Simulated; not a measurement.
The same molecule with X = O, S, Se. PBE0-D4/def2-TZVP geometries, multiplicity 1.

Scalar relativity is left out up to krypton.

```tsv
X	molecule	mean X–C bond length / Å	LUMO energy (ωB97M-V/def2-TZVPP) / eV	HOMO–LUMO gap (B3LYP/def2-TZVPP) / eV	HOMO–LUMO gap (PBE/def2-TZVPP) / eV
O	`Cc1ccco1`	1.355	2.55	6.31	4.77
Se	`Cc1ccc[se]1`	1.860	1.52	5.67	4.22
```

(1) Give the row for X = S, `Cc1cccs1`. (Estimate.)

## Answers

(1) The calculation gave: 
```csv
X,molecule,mean X–C bond length / Å,LUMO energy (ωB97M-V/def2-TZVPP) / eV,HOMO–LUMO gap (B3LYP/def2-TZVPP) / eV,HOMO–LUMO gap (PBE/def2-TZVPP) / eV
S,`Cc1cccs1`,1.713,1.76,5.86,4.39
```

From O to Se the mean X–C bond length rises at each step, by 0.505 Å in all; the LUMO energy (ωB97M-V/def2-TZVPP) falls at each step, by 1.03 eV in all; the HOMO–LUMO gap (B3LYP/def2-TZVPP) falls at each step, by 0.64 eV in all; the HOMO–LUMO gap (PBE/def2-TZVPP) falls at each step, by 0.55 eV in all. Bonds lengthen as the atom grows down the group.

B3LYP here is the variant with VWN-RPA as its local correlation; programs differ in this.

Spin–orbit coupling is left out; it splits and shifts lone-pair levels of the heavy atoms by tenths of an eV.

Positive LUMOs are unbound, so they and the gaps depend on the basis.

Wall-clock times of runs on species here (12 atoms): PBE0-D4/def2-TZVPP single point (3 runs), 4 to 7.5 s each on 2 to 4 threads, plus one NVIDIA H100 GPU for one of the runs; PBE0-D4/def2-TZVP vibrational analysis (3 runs), 82 s to 3.6 min each on 2 to 4 threads, plus one NVIDIA H100 GPU for 2 of the runs. They ran on AMD EPYC 7R13 or Arm Neoverse V1. The hosts and some GPUs were shared, and the program was a development build.
